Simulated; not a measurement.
The einsteinium ion Es3+, configuration [Xe] 4f14 5d10 5f10 6s1.5 6p6 7p0.5 (fractional occupations, a model configuration).

All-electron calculation, scalar-relativistic Kohn-Sham, BP86, spin-unpolarised, spherical densities, finite nucleus; Fermi nuclear charge, rms radius 5.85 fm (estimated from 0.836 A^(1/3) + 0.57 fm). Program: a radial shooting solver on a logarithmic mesh with Libxc functionals.

Energy parts (hartree):
total: -33794.6491
kinetic: 41066.8516
electron-nucleus: -86649.4009
Hartree: 12329.8204
exchange-correlation: -541.9202

Orbitals (lengths in bohr, moments of r in powers of bohr; r(90%) holds 90 % of the orbital's charge):
| orbital | occ. | eigenvalue (hartree) | r(90%) | <r^2> |
|---|---|---|---|---|
| 1s | 2 | -5109.453 | 0.0228 | 0.0002113 |
| 2s | 2 | -984.3318 | 0.0802 | 0.003125 |
| 2p | 6 | -795.2595 | 0.0799 | 0.002916 |
| 3s | 2 | -255.1835 | 0.194 | 0.02005 |
| 3p | 6 | -203.5659 | 0.207 | 0.02218 |
| 3d | 10 | -163.6773 | 0.195 | 0.01860 |
| 4s | 2 | -68.62005 | 0.406 | 0.09106 |
| 4p | 6 | -51.80712 | 0.446 | 0.1085 |
| 4d | 10 | -36.61467 | 0.471 | 0.1174 |
| 4f | 14 | -21.15520 | 0.476 | 0.1117 |
| 5s | 2 | -16.65682 | 0.814 | 0.3730 |
| 5p | 6 | -11.27948 | 0.929 | 0.4805 |
| 5d | 10 | -6.10126 | 1.10 | 0.6486 |
| 5f | 10 | -1.38655 | 1.70 | 1.392 |
| 6s | 1.5 | -3.33022 | 1.78 | 1.762 |
| 6p | 6 | -2.03966 | 2.23 | 2.709 |
| 6d | 0 | -0.94351 | 3.34 | 5.797 |
| 6f | 0 | -0.37784 | 6.77 | 24.34 |
| 7s | 0 | -0.94808 | 4.14 | 9.501 |
| 7p | 0.5 | -0.67815 | 5.20 | 15.14 |

The highest occupied level is 7p at -18.453 eV. The configuration is held as typed, so some empty levels lie below it. The density falls to 0.001 e/bohr^3 at r = 3.93 bohr. Summed over all electrons, <r^2> = 54.46 bohr^2, which gives a Langevin (diamagnetic) susceptibility term of -43.1 x 10^-6 cm^3/mol. The electron density at the nucleus is 1.256e+07 e/bohr^3 (large components only).

The run behind this took 0.26 s on one thread (processor not recorded).
